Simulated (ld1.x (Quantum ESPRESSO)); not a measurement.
vanadium: TM pseudisation with PBE, fully relativistic reference atom.

ld1.x (Quantum ESPRESSO) 7.5 input, shortened:

```
&input
   title='V', zed=23., rel=2, dft='PBE', iswitch=3,
   config='[Ar] 3d3 4s2 4p0 4f-2', rel_dist='average'
 /
 &inputp
   pseudotype=2, tm=.true., lloc=1,
   nlcc=.false.
 /
4
4S  1  0   2.00   0.00  2.55  2.55  0.0
3D  3  2   3.00   0.00  1.30  1.30  0.0
4F  4  3  -2.00   0.05  2.30  2.30  0.0
4P  2  1   0.00   0.00  3.00  3.00  0.0
 &test
   configts(1)='3d3 4s2 4p0'
 /
```

Open shells are filled in proportion to 2j + 1 (rel_dist='average').

All-electron outer shells of the reference configuration (PBE, scalar-relativistic, ld1.x):

```
shell  level (eV)  outermost node (bohr)  outermost maximum (bohr)
   3s      -70.24                   0.38                      0.82
   3p      -44.04                   0.35                      0.84
   3d       -5.16                      –                      0.90
   4s       -4.70                   1.17                      2.76
   4p       -1.44                   1.30                      3.63
```

Problem. Estimate the cutoffs (Ry, on a coarse ladder) from which the occupation-weighted sum of valence levels, in a spherical-Bessel basis at the reference potential, stays within 10 and 1 mRy of its value at 400 Ry.

Solution. 110 Ry and 140 Ry.

Problem. What does a ghost test show?

Solution. No extra level below or beside the all-electron valence levels (s, d3/2, d5/2, f5/2, f7/2, p1/2, p3/2 tested). The logarithmic derivative shows an extra or strongly shifted pseudo pole above the reference energy (s near 0.11 Ry).

Problem. Which valence shell sets the plane-wave cutoff?

Solution. 3d: its level needs 120 Ry to come within 1 mRy, against 12 Ry for 4s.

Problem. Tests: 3d3 4s1 4p0; 3d3 4s0 4p0; 3d2 4s0 4p0; 3d2 4s2 4p1; 3d3 4s0 4p1; 3d3 4s1 4p1; 3d4 4s1 4p0. Which has the largest error in its energy relative to the reference configuration, and how large is it?

Solution. 3d4 4s1 4p0, with -177 meV (all-electron minus pseudo) on +0.59 eV.

The calculation behind this needed 3.8 s of wall time on one thread (processor not recorded).
